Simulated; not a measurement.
Initial-state core-level shifts of the californium ion Cf+ when its valence configuration changes from [Rn] 5f10 7s1. All-electron calculation, Dirac Kohn-Sham, LDA (Slater exchange, Perdew-Wang correlation), spin-unpolarised, spherical densities, finite nucleus; open shells are shared between the two j in proportion to 2j + 1; Fermi nuclear charge, rms radius 5.84 fm (estimated from 0.836 A^(1/3) + 0.57 fm). Program: a radial shooting solver on a logarithmic mesh with Libxc functionals. Shifts are changes of the shell-averaged eigenvalues in eV (positive: less bound); the change of the density at the nucleus, which sets a Mossbauer isomer shift, is in e/bohr^3, on a base of 1.023e+07.

5f8 7s1 7p2: 2p -16.855; 5s -17.198; 5d -16.537; 6p -11.362; density at nucleus +516
5f9 7s2: 2p -6.482; 5s -6.685; 5d -6.410; 6p -4.128; density at nucleus +528
5f10 7p1: 2p -1.571; 5s -1.563; 5d -1.574; 6p -1.583; density at nucleus -273
5f8 6d2 7s1: 2p -10.675; 5s -11.088; 5d -10.396; 6p -5.593; density at nucleus +382
5f10.5 7s0.5: 2p +2.834; 5s +2.943; 5d +2.846; 6p +1.918; density at nucleus -213
5f7 6d2 7s1 7p1: 2p -19.647; 5s -20.189; 5d -19.024; 6p -11.166; density at nucleus +669
5f9 6d1 7s1: 2p -5.159; 5s -5.375; 5d -5.076; 6p -2.851; density at nucleus +179
5f10 6d0.5 7s0.5: 2p +0.487; 5s +0.486; 5d +0.501; 6p +0.507; density at nucleus -144
5f11: 2p +5.337; 5s +5.554; 5d +5.383; 6p +3.678; density at nucleus -395

Run times: 10 timed runs behind this took 0.22 to 0.25 s of wall time each (median 0.23 s), on one thread (processor not recorded).
